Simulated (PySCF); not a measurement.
Isomers of C7H12N2Si, one GFN2-xTB conformer each. Single-point energies are computed at PBE0/pcSseg-1 (PySCF, gas phase, no added dispersion term), electronic only.

Task: Rank them by PBE0/pcSseg-1 energy, lowest first (kcal/mol).
A. `[CH3:1][NH:2][SiH2:3][CH2:4][c:5]1[cH:6][cH:7][cH:8][cH:9][n:10]1` with C1–N2–Si3–C4 178°, N2–Si3–C4–C5 -173°, Si3–C4–C5–C6 87°
B. `[CH2:1]=[CH:2][c:3]1[cH:4][n:5][n:6]([SiH:7]([CH3:8])[CH3:9])[cH:10]1` with C1–C2–C3–C4 180°, N5–N6–Si7–C8 60°
C. `[CH3:1][CH2:2][NH:3][SiH2:4][c:5]1[cH:6][cH:7][cH:8][cH:9][n:10]1` with C1–C2–N3–Si4 -82°, C2–N3–Si4–C5 -179°, N3–Si4–C5–C6 72°
D. `[CH3:1][NH:2][CH2:3][SiH2:4][c:5]1[cH:6][cH:7][cH:8][cH:9][n:10]1` with C1–N2–C3–Si4 -179°, N2–C3–Si4–C5 -179°, C3–Si4–C5–C6 143°

Result: A (0.0), C (4.1), B (5.1), D (22.7).

Neighbours under 2.5 kcal/mol apart (CCN[SiH2]c1ccccn1 and C=Cc1cnn([SiH](C)C)c1) can change places with a better method, another conformer or zero-point energy. GFN2-xTB itself gives, in the same order: 0.0, 4.0, 18.0, 31.2. Both levels put the same isomer lowest; measured from each level's own lowest isomer, the values differ by up to 12.9 kcal/mol (C=Cc1cnn([SiH](C)C)c1: 18.0 against 5.1).

Task: Which frontier levels, dipoles and rotational constants go with these structures?

Result: 
```csv
SMILES,"HOMO (eV, PBE0/pcSseg-1)",LUMO (eV),dipole (D),"A, B, C (MHz)"
CN[SiH2]Cc1ccccn1,-6.64,-0.60,1.21,"3670, 488.3, 468.1"
CCN[SiH2]c1ccccn1,-6.65,-0.91,1.96,"3136, 519.1, 491.9"
C=Cc1cnn([SiH](C)C)c1,-6.28,-0.46,1.74,"2726, 570.7, 556.9"
CNC[SiH2]c1ccccn1,-6.21,-0.98,1.78,"3235, 490.6, 443.2"
```

Timing: 4 timed runs behind this (PBE0/pcSseg-1 NMR shielding; inputs of 22 atoms) took 49 s to 2.1 min of wall time each, on one thread of Arm Neoverse N1 or Arm Neoverse V1. The hosts were shared, so the times are rough.
